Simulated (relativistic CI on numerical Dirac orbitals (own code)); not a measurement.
**Electric-dipole lines of Rg XII**

Calculated at this level of theory: Dirac-Coulomb-Breit CI, orbitals from a KLI potential per configuration, QED by a radiative potential, unscaled Slater integrals (own radial code, finite nucleus).

Configuration list (outside the closed core [Xe] 4f14 5d10): 5f14 6s2 6p6, 5f14 6s2 6p5 6d, 5f14 6s2 6p5 6f, 5f13 6s2 6p6 6d, 5f14 6s 6p6 6d, 5f14 6s2 6p5 7s, 5f13 6s2 6p6 5g, 5f13 6s2 6p6 7s, 5f14 6s2 6p5 6g, 5f14 6s2 6p5 7p, 5f14 6s 6p6 6f. Double excitations out of closed p, d and f shells are left out; levels of such configurations are missing from the list, as are those of other unlisted configurations, and high levels can miss mixing partners.

```tsv
λ vac (nm)	Lower	Upper	A (s⁻¹)	gf	Branching (%)
7.1019	5f14 6s2 6p6 1S_0 [1]	5f13 6s2 6p6 5g 1P°_1 [103]	8.41e+12	1.91e+01	99.9
12.275	5f14 6s2 6p6 1S_0 [1]	5f14 6s2 6p5 6d 1P°_1 [39]	5.59e+11	3.79e+00	100.0
13.382	5f14 6s2 6p5 6d 1D°_2 [7]	5f14 6s 6p6 6d 1D_2 [61]	1.83e+11	2.45e+00	38.8
13.444	5f14 6s2 6p5 6d 3P°_1 [3]	5f14 6s 6p6 6d 3D_1 [58]	2.16e+11	1.76e+00	37.6
13.594	5f14 6s2 6p5 6d 3F°_4 [6]	5f14 6s 6p6 6d 3D_3 [60]	2.62e+11	5.09e+00	58.0
13.617	5f14 6s2 6p5 6d 3F°_3 [4]	5f14 6s 6p6 6d 3D_2 [59]	3.08e+11	4.29e+00	61.2
13.661	5f14 6s2 6p5 6d 3D°_3 [8]	5f14 6s 6p6 6d 1D_2 [61]	1.35e+11	1.89e+00	28.7
13.684	5f14 6s2 6p5 6d 3D°_2 [5]	5f14 6s 6p6 6d 3D_2 [59]	1.26e+11	1.77e+00	25.0
13.706	5f14 6s2 6p5 6d 3D°_2 [5]	5f14 6s 6p6 6d 3D_1 [58]	1.93e+11	1.63e+00	33.6
14.019	5f14 6s2 6p5 6d 3D°_3 [8]	5f14 6s 6p6 6d 3D_3 [60]	1.24e+11	2.56e+00	27.4
14.391	5f14 6s2 6p5 6d 1P°_1 [9]	5f14 6s 6p6 6d 1D_2 [61]	1.11e+11	1.73e+00	23.6
15.158	5f14 6s2 6p6 1S_0 [1]	5f13 6s2 6p6 6d 1P°_1 [25]	2.24e+11	2.31e+00	100.0
17.046	5f14 6s2 6p6 1S_0 [1]	5f14 6s2 6p5 7s 1P°_1 [12]	9.61e+10	1.26e+00	100.0
21.110	5f14 6s2 6p5 6d 3P°_0 [2]	5f14 6s2 6p5 6f 3D_1 [46]	6.27e+10	1.26e+00	n/a
21.170	5f14 6s2 6p5 6d 3F°_2 [35]	5f14 6s2 6p5 6f 3G_3 [89]	1.38e+11	6.49e+00	n/a
21.299	5f14 6s2 6p5 6d 3P°_1 [3]	5f14 6s2 6p5 6f 3D_2 [47]	7.31e+10	2.49e+00	n/a
21.355	5f14 6s2 6p5 6d 3D°_2 [5]	5f14 6s2 6p5 6f 1F_3 [51]	3.78e+10	1.81e+00	n/a
21.515	5f14 6s2 6p5 6d 3D°_2 [5]	5f14 6s2 6p5 6f 3F_3 [50]	6.71e+10	3.26e+00	n/a
21.585	5f14 6s2 6p5 6d 3F°_3 [4]	5f14 6s2 6p5 6f 3G_4 [48]	1.31e+11	8.26e+00	n/a
21.672	5f14 6s2 6p5 6d 3P°_1 [3]	5f14 6s2 6p5 6f 3D_1 [46]	5.72e+10	1.21e+00	n/a
21.964	5f14 6s2 6p5 6d 3D°_2 [5]	5f14 6s2 6p5 6f 3D_2 [47]	3.77e+10	1.36e+00	n/a
22.559	5f14 6s2 6p5 6d 3P°_2 [41]	5f14 6s2 6p5 6f 3D_3 [96]	1.52e+11	8.12e+00	n/a
22.910	5f14 6s2 6p5 6d 3F°_4 [6]	5f14 6s2 6p5 6f 3G_5 [49]	1.31e+11	1.13e+01	n/a
22.921	5f14 6s2 6p5 6d 1D°_2 [7]	5f14 6s2 6p5 6f 1F_3 [51]	8.11e+10	4.47e+00	n/a
23.463	5f14 6s2 6p5 6d 3D°_3 [8]	5f14 6s2 6p5 6f 3F_4 [52]	1.11e+11	8.24e+00	n/a
25.492	5f14 6s2 6p5 6d 1P°_1 [9]	5f14 6s2 6p5 6f 1D_2 [53]	6.99e+10	3.40e+00	n/a
26.366	5f14 6s2 6p5 6d 3F°_4 [6]	5f14 6s2 6p5 7p 3D_3 [37]	3.58e+10	2.61e+00	50.8
27.376	5f14 6s2 6p5 6d 3D°_3 [8]	5f14 6s2 6p5 7p 3P_2 [40]	2.83e+10	1.59e+00	43.6
33.536	5f14 6s2 6p5 6d 3F°_3 [4]	5f14 6s2 6p5 7p 3D_2 [33]	2.53e+10	2.13e+00	63.8
42.432	5f14 6s2 6p5 7s 3P°_2 [10]	5f14 6s2 6p5 7p 3D_3 [37]	1.50e+10	2.83e+00	21.3
```

Terms are leading LS components. Brackets give the number of a level in order of energy, since labels repeat. The list gives strong lines, with weight on those to low levels, without lines whose two gauges differ by over a factor of 2.5. Levels whose partners in the same complex of configurations lie outside the list can be far off, and so can their lines. Rates are taken at the computed energies, electric ones in the length gauge.

At this charge transitions that keep the count of f electrons are usually good to a few per cent. Levels and lines within the n = 5 or 6 shells can be off by up to 10 % or somewhat more, and those that change n by about 2 %, since core polarisation is missing. Levels that differ in their count of f electrons can be misplaced by several ten thousand cm⁻¹, since the correlation energy of f electrons is missing or only estimated; rates across such gaps can be off by orders of magnitude.

LS names give the leading component of a level, which can be under half, so a name can repeat, a term be missing and a line seem to break the LS rules.

Time and hardware: the calculation behind this needed 1.7 s (wall time) on one thread of Arm Neoverse V1. The host was shared with other jobs, which can slow a run.
